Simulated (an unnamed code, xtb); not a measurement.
# Two structures of C2H4FGe+

Structure I is a singlet given by its coordinates and structure II is `C=[CH][GeH+][F]`, a singlet. Both are isolated ions in the gas phase, relaxed with PBE0-D3(BJ)/def2-SVP; the shapes shown needn't be the lowest conformers.

I (Å):

```
atom    x (Å)   y (Å)    z (Å)
   C  -1.5022  0.8619  -0.6204
   C  -0.0377  0.8573  -0.2880
   F  -1.6350  2.1609  -1.3413
  Ge   0.3880  2.6134  -1.1266
   H  -2.1986  0.9461   0.2224
   H  -1.8457  0.1129  -1.3439
   H   0.1899  0.8549   0.7927
   H   0.5372  0.0345  -0.7488
```

Close contacts (Å): C1–C2 1.50, C1–F3 1.49, C2–Ge4 1.99, F3–Ge4 2.08, C1–H5 1.10, C1–H6 1.10, C2–H7 1.10, C2–H8 1.10.

II (Å):

```xyz
8

C    -1.2981    0.9711   -0.1546
C    -1.0936   -0.3374   -0.4062
F    -0.4804    3.8523   -0.5894
Ge   -0.1721    2.2264   -0.9469
H     1.0159    2.0683   -1.8878
H    -2.0983    1.3386    0.4975
H    -1.7417   -1.0963    0.0482
H    -0.2956   -0.7133   -1.0572
```

Energies in hartree; the thermal terms are from PBE0-D3(BJ)/def2-SVP harmonic frequencies (ideal gas, rigid rotor, one conformer each, 298.15 K, 1 atm) and include the zero-point energy:

```
                                I            II
E, CCSD(T)/def2-TZVP  −2253.496237  −2253.505627
   zero-point energy      0.056962      0.052250
        H(298 K) − E      0.062717      0.058733
        G(298 K) − E      0.028240      0.022783
```

Problem. Work out ΔE, ΔE₀, ΔH and ΔG for I → II in kcal/mol (1 Eh = 627.51 kcal/mol) and the equilibrium ratio [II]/[I].

Solution. 1. ΔE = −2253.505627 − (−2253.496237) = −0.009390 Eh = −5.89 kcal/mol.
2. ΔE₀ = ΔE + ΔZPE = −0.009390 + (−0.004712) Eh = −8.85 kcal/mol.
3. ΔH = ΔE + (−0.003984) Eh = −8.39 kcal/mol.
4. ΔG = ΔE + (−0.005457) Eh = −9.32 kcal/mol, so ΔS = (ΔH − ΔG)/T = +13.0 J/(mol K).
5. kT = 0.9442 mEh, so K = [II]/[I] = exp(−ΔG/kT) = exp(+15.72) ≈ 6.7 × 10^6.

Structure II is favoured at this temperature. An error of 1 kcal/mol in ΔG would change K by a factor of 5.4. PBE0-D3(BJ)/def2-SVP gave ΔE the other sign. Mirror images and further conformers aren't counted.

Other levels gave ΔE = +2.5 (PBE0-D3(BJ)/def2-SVP); −7.2 (HF/def2-TZVP); −8.3 (MP2/def2-TZVP) kcal/mol. The correlated steps freeze 12 core orbitals; the filled d shell of Ge is correlated, in a basis made for valence electrons. Programs: unnamed code.
